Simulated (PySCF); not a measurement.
The PySCF input:
```python
from pyscf import gto, scf, mp

mol = gto.Mole()
mol.atom = '''
    C     0.110082   -1.244032    0.516006
    C     1.219927   -0.188296    0.219069
    Si   -0.090746    1.025513   -0.425368
    C    -1.161862   -0.467893    0.053108
    H     0.066940   -1.502071    1.569881
    H     0.256923   -2.157900   -0.051779
    H     1.962563   -0.525041   -0.503858
    H     1.774263    0.124978    1.103433
    H    -0.209214    2.364325   -0.980687
    H    -1.889108   -0.305065    0.848173
    H    -1.700809   -0.955083   -0.759118
'''
mol.basis = 'cc-pv(d+d)z'
mol.charge = 1
mol.spin = 0
mol.verbose = 4
mol.build()

mf = scf.RHF(mol)
mf.kernel()

pt = mp.MP2(mf, frozen=8)
pt.kernel()
print('E(MP2) = %.10f' % pt.e_tot)
```

Q: What does this run give for the SCF-reference Mulliken (on the basis functions themselves) charges in atom order, total energy, SCF-reference HOMO energy, MP2 correlation energy, nuclear repulsion energy, SCF-reference HOMO-LUMO gap?

A: 
```json
{
  "SCF-reference Mulliken (on the basis functions themselves) charges in atom order": "C1 -0.01, C2 -0.32, Si3 0.94, C4 -0.32, H5 0.10, H6 0.10, H7 0.12, H8 0.12, H9 0.02, H10 0.12, H11 0.12",
  "total_energy": "-406.8078 Eh",
  "SCF-reference HOMO energy": "-17.09 eV",
  "MP2 correlation energy": "-0.4958 Eh",
  "nuclear_repulsion_energy": "158.0008 Eh",
  "SCF-reference HOMO-LUMO gap": "11.95 eV"
}
```
